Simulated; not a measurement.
# Nudged elastic band run: ClH5O2Si

Input:

```yaml
crystal:
  periodic: [false, false, false]
  atoms:
    - { symbol: Si, position_ang: [-0.371725, 0.345005, -0.23687] }
    - { symbol: O, position_ang: [0.054405, -0.07962, 1.28579] }
    - { symbol: H, position_ang: [-0.654286, -0.111195, 1.940563] }
    - { symbol: H, position_ang: [0.883845, 0.553584, -0.975351] }
    - { symbol: O, position_ang: [-1.363805, 1.655507, -0.181082] }
    - { symbol: H, position_ang: [-2.052514, 1.709792, -0.853889] }
    - { symbol: Cl, position_ang: [-1.412071, -1.164398, -1.198894] }
    - { symbol: H, position_ang: [1.659971, -2.899474, 2.161205] }
    - { symbol: H, position_ang: [1.347979, -2.258299, 1.948327] }
basis:
  gaussian: { orbitals: "6-31G*" }
hamiltonian:
  xc: pbe0
  dispersion: d4
neb:
  order_check: false
  images: 7
  f_tol: 0.2
  max_iterations: 60
  final_atoms:
    - { symbol: Si, position_ang: [-0.14052344, -0.52755264, -0.276222] }
    - { symbol: O, position_ang: [0.79617704, -0.04545527, 1.84477144] }
    - { symbol: H, position_ang: [0.12848489, 0.63276165, 2.03638089] }
    - { symbol: H, position_ang: [1.11286771, 0.13137009, -0.68762651] }
    - { symbol: O, position_ang: [-1.26714458, 0.45246688, 0.48241729] }
    - { symbol: H, position_ang: [-2.01296587, 0.6680643, -0.0923326] }
    - { symbol: Cl, position_ang: [-1.08359522, -0.88976414, -2.1330211] }
    - { symbol: H, position_ang: [-0.03115916, -1.89933122, 0.26603237] }
    - { symbol: H, position_ang: [0.58965761, -0.77165765, 2.44939922] }
  initial_path:
    images:
      - { positions_ang: [[-0.371725, 0.345005, -0.23687], [0.054405, -0.07962, 1.28579], [-0.654286, -0.111195, 1.940563], [0.883845, 0.553584, -0.975351], [-1.363805, 1.655507, -0.181082], [-2.052514, 1.709792, -0.853889], [-1.412071, -1.164398, -1.198894], [1.659971, -2.899474, 2.161205], [1.347979, -2.258299, 1.948327]] }
      - { positions_ang: [[-0.2892152, 0.26427777, -0.17891972], [0.07717976, -0.07845319, 1.46783026], [-0.67271108, -0.1782833, 2.06022908], [0.9839851, 0.42932758, -0.88531392], [-1.24442307, 1.59454995, -0.2414147], [-2.00429591, 1.57833861, -0.78209763], [-1.33394406, -1.29535431, -1.07475988], [1.41180233, -2.55805371, 1.72401125], [1.16342113, -2.0054474, 1.80023426]] }
      - { positions_ang: [[-0.20670539, 0.18355054, -0.12096945], [0.09995452, -0.07728638, 1.64987052], [-0.69113615, -0.2453716, 2.17989516], [1.0841252, 0.30507116, -0.79527683], [-1.12504114, 1.5335929, -0.30174741], [-1.95607783, 1.44688522, -0.71030625], [-1.25581713, -1.42631063, -0.95062575], [1.16363366, -2.21663342, 1.2868175], [0.97886326, -1.75259579, 1.65214152]] }
      - { positions_ang: [[-0.12419559, 0.10282331, -0.06301917], [0.12272928, -0.07611956, 1.83191078], [-0.70956123, -0.3124599, 2.29956123], [1.1842653, 0.18081474, -0.70523975], [-1.00565921, 1.47263584, -0.36208011], [-1.90785974, 1.31543183, -0.63851488], [-1.17769019, -1.55726694, -0.82649163], [0.91546499, -1.87521313, 0.84962374], [0.79430539, -1.49974419, 1.50404877]] }
      - { positions_ang: [[-0.04168578, 0.02209608, -0.00506889], [0.14550403, -0.07495275, 2.01395104], [-0.72798631, -0.3795482, 2.41922731], [1.2844054, 0.05655832, -0.61520266], [-0.88627727, 1.41167879, -0.42241282], [-1.85964165, 1.18397844, -0.5667235], [-1.09956325, -1.68822325, -0.7023575], [0.66729632, -1.53379284, 0.41242999], [0.60974752, -1.24689258, 1.35595603]] }
      - { positions_ang: [[-0.0663952, -0.1153161, -0.07285717], [0.30817229, -0.06757838, 1.97165614], [-0.51386851, -0.12647074, 2.3235157], [1.24152097, 0.07526127, -0.63330862], [-0.9814941, 1.17187581, -0.19620529], [-1.89797271, 1.0549999, -0.44812578], [-1.09557124, -1.48860847, -1.0600234], [0.49268245, -1.62517743, 0.37583059], [0.60472504, -1.12808385, 1.62931683]] }
      - { positions_ang: [[-0.09110461, -0.25272828, -0.14064545], [0.47084054, -0.06020401, 1.92936124], [-0.29975071, 0.12660672, 2.2278041], [1.19863655, 0.09396421, -0.65141459], [-1.07671092, 0.93207284, 0.03000224], [-1.93630376, 0.92602137, -0.32952805], [-1.09157924, -1.28899369, -1.4176893], [0.31806858, -1.71656203, 0.33923118], [0.59970257, -1.00927512, 1.90267763]] }
      - { positions_ang: [[-0.11581402, -0.39014046, -0.20843372], [0.63350879, -0.05282964, 1.88706634], [-0.08563291, 0.37968418, 2.13209249], [1.15575213, 0.11266715, -0.66952055], [-1.17192775, 0.69226986, 0.25620976], [-1.97463481, 0.79704283, -0.21093033], [-1.08758723, -1.08937891, -1.7753552], [0.14345471, -1.80794662, 0.30263178], [0.59468009, -0.89046638, 2.17603842]] }
      - { positions_ang: [[-0.14052344, -0.52755264, -0.276222], [0.79617704, -0.04545527, 1.84477144], [0.12848489, 0.63276165, 2.03638089], [1.11286771, 0.13137009, -0.68762651], [-1.26714458, 0.45246688, 0.48241729], [-2.01296587, 0.6680643, -0.0923326], [-1.08359522, -0.88976414, -2.1330211], [-0.03115916, -1.89933122, 0.26603237], [0.58965761, -0.77165765, 2.44939922]] }
```

Launched with:

```bash
$ dft run input.yaml --threads 1 --pin off --max-ram 2048MiB --backend cpu --events-out ev --progress --plain --runs-dir out
```

Output, in part (warnings, iteration lines, the closing report on the highest movable image, with atoms numbered from 0):

```
NEB end point (image 0): max|allowed force component| = 1.034e-2 eV/Å (the criterion of neb.relax_end_points is 4.000e-2)
NEB end point (image 8): max|allowed force component| = 2.327e-2 eV/Å (the criterion of neb.relax_end_points is 4.000e-2)
NEB iter   1: max|band force component| = 8.880e0 eV/Å  barrier→ = 3.6061 eV  barrier← = 2.9465 eV  Δτ_max = 0.2000 Å  (223 SCF iters)
NEB iter   2: max|band force component| = 2.530e0 eV/Å  barrier→ = 2.5500 eV  barrier← = 1.8904 eV  Δτ_max = 0.2000 Å  (196 SCF iters)
NEB iter   3: max|band force component| = 4.431e0 eV/Å  barrier→ = 2.3883 eV  barrier← = 1.7287 eV  Δτ_max = 0.1001 Å  (202 SCF iters)
NEB iter   4: max|band force component| = 1.249e0 eV/Å  barrier→ = 2.2157 eV  barrier← = 1.5560 eV  Δτ_max = 0.1620 Å  (198 SCF iters)
NEB iter   5: max|band force component| = 1.128e0 eV/Å  barrier→ = 2.1004 eV  barrier← = 1.4408 eV  Δτ_max = 0.1788 Å  (196 SCF iters)
NEB iter   6: max|band force component| = 1.096e0 eV/Å  barrier→ = 1.9894 eV  barrier← = 1.3297 eV  Δτ_max = 0.0689 Å  (196 SCF iters)
NEB iter   7: max|band force component| = 7.947e-1 eV/Å  barrier→ = 1.9301 eV  barrier← = 1.2705 eV  Δτ_max = 0.1967 Å  (198 SCF iters)
NEB iter   8: max|band force component| = 5.981e-1 eV/Å  barrier→ = 1.8564 eV  barrier← = 1.1968 eV  Δτ_max = 0.1974 Å  (195 SCF iters)
NEB iter   9: max|band force component| = 6.796e-1 eV/Å  barrier→ = 1.8100 eV  barrier← = 1.1504 eV  Δτ_max = 0.0847 Å  (190 SCF iters)
NEB iter  10: max|band force component| = 7.486e-1 eV/Å  barrier→ = 1.7416 eV  barrier← = 1.0820 eV  CI = image 5  Δτ_max = 0.0992 Å  (190 SCF iters)
NEB iter  11: max|band force component| = 1.281e0 eV/Å  barrier→ = 1.8634 eV  barrier← = 1.2038 eV  CI = image 5  Δτ_max = 0.0500 Å  (192 SCF iters)
NEB iter  12: max|band force component| = 1.515e0 eV/Å  barrier→ = 1.9586 eV  barrier← = 1.2990 eV  CI = image 5  Δτ_max = 0.1009 Å  (190 SCF iters)
NEB iter  13: max|band force component| = 2.119e0 eV/Å  barrier→ = 2.2123 eV  barrier← = 1.5527 eV  CI = image 5  Δτ_max = 0.2000 Å  (194 SCF iters)
NEB iter  14: max|band force component| = 7.308e-1 eV/Å  barrier→ = 2.4432 eV  barrier← = 1.7835 eV  CI = image 5  Δτ_max = 0.1807 Å  (193 SCF iters)
NEB iter  15: max|band force component| = 4.786e-1 eV/Å  barrier→ = 2.4462 eV  barrier← = 1.7866 eV  CI = image 5  Δτ_max = 0.2000 Å  (190 SCF iters)
NEB iter  16: max|band force component| = 6.100e-1 eV/Å  barrier→ = 2.4379 eV  barrier← = 1.7783 eV  CI = image 5  Δτ_max = 0.1015 Å  (191 SCF iters)
NEB iter  17: max|band force component| = 4.546e-1 eV/Å  barrier→ = 2.4257 eV  barrier← = 1.7661 eV  CI = image 5  Δτ_max = 0.1004 Å  (177 SCF iters)
NEB iter  18: max|band force component| = 3.377e-1 eV/Å  barrier→ = 2.4093 eV  barrier← = 1.7497 eV  CI = image 5  Δτ_max = 0.1007 Å  (183 SCF iters)
NEB iter  19: max|band force component| = 2.350e-1 eV/Å  barrier→ = 2.3940 eV  barrier← = 1.7344 eV  CI = image 5  Δτ_max = 0.1002 Å  (184 SCF iters)
NEB iter  20: max|band force component| = 3.214e-1 eV/Å  barrier→ = 2.3807 eV  barrier← = 1.7210 eV  CI = image 5  Δτ_max = 0.0501 Å  (181 SCF iters)
NEB iter  21: max|band force component| = 2.729e-1 eV/Å  barrier→ = 2.3732 eV  barrier← = 1.7136 eV  CI = image 5  Δτ_max = 0.0504 Å  (187 SCF iters)
NEB iter  22: max|band force component| = 2.515e-1 eV/Å  barrier→ = 2.3658 eV  barrier← = 1.7062 eV  CI = image 5  Δτ_max = 0.0503 Å  (183 SCF iters)
NEB iter  23: max|band force component| = 2.115e-1 eV/Å  barrier→ = 2.3578 eV  barrier← = 1.6982 eV  CI = image 5  Δτ_max = 0.0823 Å  (192 SCF iters)
NEB iter  24: max|band force component| = 1.872e-1 eV/Å  barrier→ = 2.3460 eV  barrier← = 1.6864 eV  CI = image 5  Δτ_max = 0.0000 Å  (367 SCF iters)
Total energy: -24563.51426421 eV, -902.6924994617 hartree
Atom 0 at    -0.021386    -0.223305     0.018376 Å, force    -0.018046    -0.003959     0.032009 eV/Å
Atom 1 at     0.342627    -0.066577     1.808822 Å, force     0.121606     0.186355     0.008620 eV/Å
Atom 2 at    -0.393347     0.259971     2.352908 Å, force    -0.017511    -0.039912    -0.020261 eV/Å
Atom 3 at     1.225593     0.199865    -0.639307 Å, force     0.014521    -0.024922     0.013271 eV/Å
Atom 4 at    -1.155710     0.992466     0.165393 Å, force    -0.007288    -0.051652     0.053381 eV/Å
Atom 5 at    -1.800524     1.002149    -0.552497 Å, force    -0.010037     0.015979    -0.009923 eV/Å
Atom 6 at    -1.095735    -1.410568    -1.368104 Å, force     0.002310    -0.021331    -0.057776 eV/Å
Atom 7 at     0.506389    -1.773319     0.612865 Å, force     0.007065     0.045598    -0.004628 eV/Å
Atom 8 at     0.483891    -1.229780     1.491343 Å, force    -0.092620    -0.106157    -0.014693 eV/Å
Dipole moment:    -0.124085     0.171208     0.415834 e Å
```

The run converged. The threshold of 0.2 eV/Å is loose, so the images may lie well off the minimum-energy path. Neighbouring images differ by up to 1.6 eV, so the band resolves the path poorly. The order of the point at the top wasn't checked. The orbitals stay closed-shell, which can raise the energy where a bond breaks towards radicals; this wasn't checked here.

Final band (atoms are numbered from 1 in the order of the input):

| image | path coordinate (Å) | energy (kJ/mol) | Si1–O2 (Å) | H8–H9 (Å) | Si1–H8 (Å) |
| --- | --- | --- | --- | --- | --- |
| 0 | 0.00 | 0.0 | 1.64 | 0.74 | 4.52 |
| 1 | 0.86 | 0.3 | 1.64 | 0.74 | 4.15 |
| 2 | 1.72 | 1.3 | 1.64 | 0.74 | 3.59 |
| 3 | 2.58 | 11.9 | 1.64 | 0.74 | 3.07 |
| 4 | 3.45 | 74.9 | 1.67 | 0.75 | 2.38 |
| 5 | 4.31 | 226.4 | 1.83 | 1.03 | 1.74 |
| 6 | 5.02 | 122.1 | 2.09 | 1.64 | 1.52 |
| 7 | 5.73 | 74.2 | 2.30 | 2.11 | 1.48 |
| 8 | 6.44 | 63.6 | 2.37 | 2.53 | 1.48 |

Run time: 9.8 min on 1 thread of Arm Neoverse V1, on a shared host, peak memory 0.17 GiB.
